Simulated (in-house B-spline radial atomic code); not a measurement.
# Ionising Es⁵⁺ with different functionals

Computed with a radial B-spline atomic code at the basis-set limit: scalar-relativistic (spin-free X2C) Hamiltonian, Fermi nucleus of rms radius 5.85048 fm, spin-polarised at highest spin, spherical fractional occupations for the functionals, and exact exchange of hybrids averaged over the configuration. The ionisation energy is the difference of two self-consistent energies, [Rn] 5f8 → [Rn] 5f7, without Breit or QED terms; ε is the level of the shell that loses the electron (its least bound occupied spin orbital). There is no spin-orbit coupling in this Hamiltonian.

```csv
method,rung,ΔSCF (eV),-ε(5f) (eV)
PBE0,global hybrid,73.79,67.66
B3LYP,global hybrid,73.93,67.21
TPSSh,global hybrid,73.78,65.96
BHandHLYP,global hybrid,73.03,69.77
r2SCAN0,global hybrid,73.07,67.02
B97-1,global hybrid,73.92,67.32
HSE06,range-separated hybrid,73.70,67.16
wB97X,range-separated hybrid,73.65,70.07
CAM-B3LYP,range-separated hybrid,73.82,69.13
LC-wPBE,range-separated hybrid,74.01,70.46
```

(1) Among the functionals, which spreads more, the ΔSCF values or the orbital energies?

(2) How do they compare with the NIST value?

Answers

(1) The orbital energies: ΔSCF values span about 0.98 eV and the orbital energies 4.50 eV; here energy differences depend much less on the functional than eigenvalues do.

(2) NIST lists 71 eV ± 2 (tabulated theory, ground level to ground level). Errors run from +2.03 to +3.01 eV; all lie within about twice that uncertainty, so the table can't rank the methods.

Run times: 10 timed runs behind this took 1.2 to 8.1 s of wall time each (median 1.6 s), on one thread (processor not recorded).
